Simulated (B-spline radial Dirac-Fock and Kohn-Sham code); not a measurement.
## What relativity does to the binding energies of Es⁴⁺

System: Es⁴⁺, [Rn] 5f9.

Both columns are ΔSCF binding energies of the configuration average from a radial B-spline solver: non-relativistic Hartree-Fock with a point nucleus, and Dirac-Fock with a finite nucleus and the Coulomb interaction alone, averaged over the two j levels with weights 2j+1.

| shell | Hartree-Fock (eV) | Dirac-Fock (eV) | shift (eV) | shift (%) |
| --- | --- | --- | --- | --- |
| 1s | 117684.9 | 139404.5 | +21719.55 | +18.46 |
| 2s | 20904.6 | 26987.2 | +6082.57 | +29.10 |
| 2p | 20250.2 | 22363.1 | +2112.91 | +10.43 |
| 3s | 5490.9 | 7075.9 | +1585.00 | +28.87 |
| 3p | 5166.6 | 5779.0 | +612.40 | +11.85 |
| 3d | 4566.8 | 4536.2 | -30.64 | -0.67 |
| 4s | 1508.1 | 1953.5 | +445.38 | +29.53 |
| 4p | 1353.2 | 1519.5 | +166.25 | +12.29 |
| 4d | 1065.4 | 1053.7 | -11.70 | -1.10 |
| 4f | 662.6 | 611.3 | -51.30 | -7.74 |
| 5s | 382.3 | 497.4 | +115.09 | +30.10 |
| 5p | 317.4 | 355.1 | +37.73 | +11.89 |
| 5d | 201.2 | 194.2 | -7.03 | -3.49 |
| 5f | 66.26 | 55.63 | -10.63 | -16.04 |
| 6s | 90.10 | 113.0 | +22.90 | +25.41 |
| 6p | 68.34 | 73.98 | +5.64 | +8.26 |

Relativity binds 1s, 2s, 2p, 3s, 3p, 4s, 4p, 5s, 5p, 6s, 6p more strongly, among those listed most of all 5s in relative terms, and 3d, 4d, 4f, 5d, 5f more weakly, because the contracted s and p shells screen the nucleus better.

Values without a named source are computed, but for edge energies of neutral atoms, which are taken from tables.
